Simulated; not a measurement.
One change: `CCC=S` becomes `[SiH3][SiH2]CC=S`.

PBE0-D4/def2-TZVP geometries, multiplicity 1. Each molecule was computed in one conformer, which needn't be the lowest.

```csv
property,`CCC=S`
HOMO energy (PBE/def2-TZVPP) / eV,-5.18
size of the dipole moment (PBE/def2-TZVPP) / D,2.52
LUMO energy (PBE0/def2-TZVPP) / eV,-2.08
HOMO–LUMO gap (ωB97M-V/def2-TZVPP) / eV,8.73
LUMO energy (ωB97M-V/def2-TZVPP) / eV,0.10
HOMO–LUMO gap (B3LYP/def2-TZVPP) / eV,3.90
```

Q: What does the change do to each property? (Best estimate.)

A: The calculation gave: 
| property | `[SiH3][SiH2]CC=S` | shift |
| --- | --- | --- |
| HOMO energy (PBE/def2-TZVPP) / eV | -5.30 | -0.12 |
| size of the dipole moment (PBE/def2-TZVPP) / D | 2.30 | -0.22 |
| LUMO energy (PBE0/def2-TZVPP) / eV | -2.20 | -0.12 |
| HOMO–LUMO gap (ωB97M-V/def2-TZVPP) / eV | 8.63 | -0.10 |
| LUMO energy (ωB97M-V/def2-TZVPP) / eV | -0.11 | -0.21 |
| HOMO–LUMO gap (B3LYP/def2-TZVPP) / eV | 3.89 | -0.01 |

Dipoles are sizes alone; their direction can turn.

B3LYP here is the variant with VWN-RPA as its local correlation; programs differ in this.

Positive LUMOs are unbound, so they and the gaps depend on the basis.

Wall-clock times of runs on species here (10 to 13 atoms): PBE0-D4/def2-TZVPP single point (2 runs), 3.1 to 6.5 s each on 2 to 4 threads; PBE0-D4/def2-TZVP vibrational analysis, 2.3 min on 2 threads. They ran on AMD EPYC 7B13 or Arm Neoverse V1. The hosts were shared, and the program was a development build.
